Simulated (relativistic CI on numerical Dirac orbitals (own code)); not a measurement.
# Np IV: q coefficients

Computed by Dirac-Coulomb-Breit CI, orbitals from a KLI potential per configuration, valence Slater integrals scaled by 0.85, P86 correlation energy added to each configuration, derivatives by finite differences, QED left out (own radial code, finite nucleus).

Configurations in the expansion (outside the closed core [Rn]): 5f4, 5f3.6d, 5f3.7s, 5f3.7p, 5f2.7s2. Levels of other configurations are missing.

With x = (α/α₀)² − 1 an excitation energy changes as ω = ω₀ + qx; K = 2q/ω₀ is the relative enhancement. Terms are leading LS components, so labels can repeat.

Lowest level 5f4 5I_4.

```
   Level  ω₀ (cm⁻¹)  q (cm⁻¹)       K
5f4 5I_5     3443.1      2909    1.69
5f4 5I_6     6623.1      4849    1.46
5f4 5I_7     9409.8      5742    1.22
5f4 5F_2    10751.0     -1683  -0.313
5f4 5F_1    11439.5      1159   0.203
5f4 5I_8    11861.8      5930       1
5f4 3G_4    12641.4    -755.4   -0.12
5f4 5F_3    13492.3      1739   0.258
5f4 5S_2    14747.0      2165   0.294
5f4 5G_2    15008.0       520  0.0693
5f4 3K_6    15357.2      2934   0.382
5f4 5G_3    15621.7     450.5  0.0577
5f4 3L_7    16590.8      2969   0.358
5f4 5F_5    16955.0      2966    0.35
5f4 5F_4    17203.6      4402   0.512
5f4 3M_8    18103.2      2959   0.327
5f4 5G_4    20251.8      3820   0.377
5f4 3D_2    20578.3      3483   0.339
5f4 5F_5    20659.3      5729   0.555
5f4 3G_3    20721.5      3828   0.369
5f4 3P_1    22182.1      3696   0.333
5f4 1D_2    23130.4      2551   0.221
5f4 3L_8    23372.8      4193   0.359
```

Correlation outside the listed configurations is missing or only estimated: errors of thousands of cm⁻¹ between configurations and terms are usual at this charge. Rates and lifetimes follow the computed energies and can be off by large factors. The fine structure of a lone outer electron comes out too small, for d and f at times inverted, and misplaced configurations move strength between like terms.
